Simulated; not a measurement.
Ho29+, configuration [Kr] 4d2 (the NIST ground configuration). All-electron calculation, Dirac Kohn-Sham, PBEsol, spin-unpolarised, spherical densities, finite nucleus; open shells fill j = l - 1/2 first; Fermi nuclear charge, rms radius 5.2022 fm. Program: a radial shooting solver on a logarithmic mesh with Libxc functionals.

Radial electron density D(r) = 4 pi r^2 rho(r):

```
   r/bohr * D(r) (the largest magnitude, 119, reaches the edge; | marks zero)
0.0009499 | *
 0.001217 |  *
 0.001547 |    *
 0.001983 |      *
 0.002521 |         *
 0.003205 |            *
 0.004107 |                 *
 0.005221 |                       *
  0.00669 |                             *
 0.008505 |                                   *
   0.0109 |                                        *
  0.01385 |                                          *
  0.01761 |                                         *
  0.02257 |                                      *
  0.02869 |                                     *
  0.03677 |                                         *
  0.04674 |                                                *
  0.05942 |                                                      *
  0.07614 |                                                   *
   0.0968 |                                           *
    0.124 |                                        *
   0.1577 |                                              *
   0.2005 |                                             *
   0.2569 |                              *
   0.3266 |                *
   0.4185 |              *
    0.532 |           *
   0.6817 |    *
   0.8667 |*
    1.102 *
    1.412 *
```

D(r) has 4 maxima, at r = 0.0144, 0.0628, 0.178, 0.412 bohr, and minima at 0.0276, 0.116, 0.399 bohr, inside which lie 2.00, 11.06, 29.97 electrons.

Timing: the run behind this needed 0.09 s of wall time on one thread (processor not recorded).
